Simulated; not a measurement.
Species: O I. Configuration: [He] 2s2 2p(up 3, down 1). Method: scalar-relativistic Kohn-Sham, LDA (Slater exchange, Perdew-Wang correlation), spin-polarised, spherical densities, finite nucleus; Fermi nuclear charge, rms radius 2.6991 fm; computed with a radial shooting solver on a logarithmic mesh with Libxc functionals.

Normalised radial functions P(r) = r R(r), r in bohr:

r         1s up  1s down    2s up
0.01193  0.4664   0.4672   0.1109
0.0148   0.5655   0.5665   0.1344
0.01822  0.6773   0.6784   0.1609
0.02262  0.8114   0.8128   0.1925
0.02807  0.9639   0.9656   0.2283
0.03484  1.1334   1.1353   0.2676
0.0429   1.3087   1.3109   0.3076
0.05324  1.4963   1.4988   0.3491
0.06607  1.6782   1.6809   0.3869
0.08135  1.8326   1.8355   0.4145
0.101    1.9517   1.9546   0.4271
0.1253   2.0062   2.0089   0.4142
0.1543   1.9775   1.9796   0.3681
0.1915   1.8496   1.8508   0.2763
0.2376   1.6220   1.6219   0.1336
0.2949   1.3146   1.3130  -0.0591
0.3631   0.9807   0.9778  -0.2808
0.4507   0.6450   0.6416  -0.5247
0.5594   0.3679   0.3649  -0.7463
0.6887   0.1817   0.1797  -0.8997
0.8547   0.0709   0.0699  -0.9638
1.061    0.0213   0.0210  -0.9182
1.306    0.0050   0.0049  -0.7853
1.621    0.0008   0.0007  -0.5927
2.012    0.0001   0.0001  -0.3917
2.497    0.0000   0.0000  -0.2224
3.074    0.0000   0.0000  -0.1090
3.815    0.0000   0.0000  -0.0421
4.735    0.0000   0.0000  -0.0126

1s up: eigenvalue -511.10 eV, 0 radial nodes, <r> = 0.201 bohr, 90 % of the charge inside 0.360 bohr. 1s down: eigenvalue -509.65 eV, 0 radial nodes, <r> = 0.200 bohr, 90 % of the charge inside 0.359 bohr. 2s up: eigenvalue -24.952 eV, 1 radial node at r = 0.277 bohr, <r> = 1.14 bohr, 90 % of the charge inside 1.83 bohr.

The calculation behind this took 0.07 s of wall time on one thread (processor not recorded).
